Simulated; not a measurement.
Db VIII, configuration [Rn] 5f12.

All-electron calculation, scalar-relativistic Kohn-Sham, PBE, spin-polarised, spherical densities, point nucleus; open shells are filled with parallel spins first (spin-orbit coupling, left out, can overturn this in heavy ions). Program: a radial shooting solver on a logarithmic mesh with Libxc functionals.

Energy parts (hartree):
part                        energy
total                  -39507.8997
kinetic                 50218.3425
electron-nucleus      -103114.7319
Hartree                 13989.0972
exchange-correlation     -600.6076

Orbitals (lengths in bohr, moments of r in powers of bohr):
| orbital | occ. | eigenvalue (hartree) | <r> |
|---|---|---|---|
| 1s down | 1 | -5970.915 | 0.01100 |
| 1s up | 1 | -5970.915 | 0.01100 |
| 2s up | 1 | -1181.406 | 0.04617 |
| 2s down | 1 | -1181.406 | 0.04617 |
| 2p up | 3 | -922.3879 | 0.04521 |
| 2p down | 3 | -922.3872 | 0.04521 |
| 3s up | 1 | -313.1704 | 0.1199 |
| 3s down | 1 | -313.1554 | 0.1199 |
| 3p up | 3 | -243.4356 | 0.1279 |
| 3p down | 3 | -243.4191 | 0.1279 |
| 3d up | 5 | -196.0147 | 0.1173 |
| 3d down | 5 | -196.0015 | 0.1173 |
| 4s up | 1 | -88.56645 | 0.2566 |
| 4s down | 1 | -88.55682 | 0.2566 |
| 4p up | 3 | -65.97473 | 0.2835 |
| 4p down | 3 | -65.96700 | 0.2835 |
| 4d up | 5 | -47.90010 | 0.2927 |
| 4d down | 5 | -47.89127 | 0.2927 |
| 4f up | 7 | -30.23310 | 0.2805 |
| 4f down | 7 | -30.21878 | 0.2805 |
| 5s up | 1 | -24.03181 | 0.5138 |
| 5s down | 1 | -23.99011 | 0.5135 |
| 5p up | 3 | -16.67512 | 0.5881 |
| 5p down | 3 | -16.62322 | 0.5878 |
| 5d up | 5 | -10.29626 | 0.6700 |
| 5d down | 5 | -10.23963 | 0.6699 |
| 6s up | 1 | -6.50988 | 1.071 |
| 6s down | 1 | -6.46816 | 1.073 |
| 6p up | 3 | -4.57560 | 1.300 |
| 6p down | 3 | -4.54733 | 1.304 |
| 5f up | 7 | -4.39662 | 0.8467 |
| 5f down | 5 | -4.34270 | 0.8491 |

The highest occupied level is 5f down at -118.17 eV. Spin moment in Bohr magnetons: 2.

Cost: the run behind this took 0.36 s (wall time) on one thread (processor not recorded).
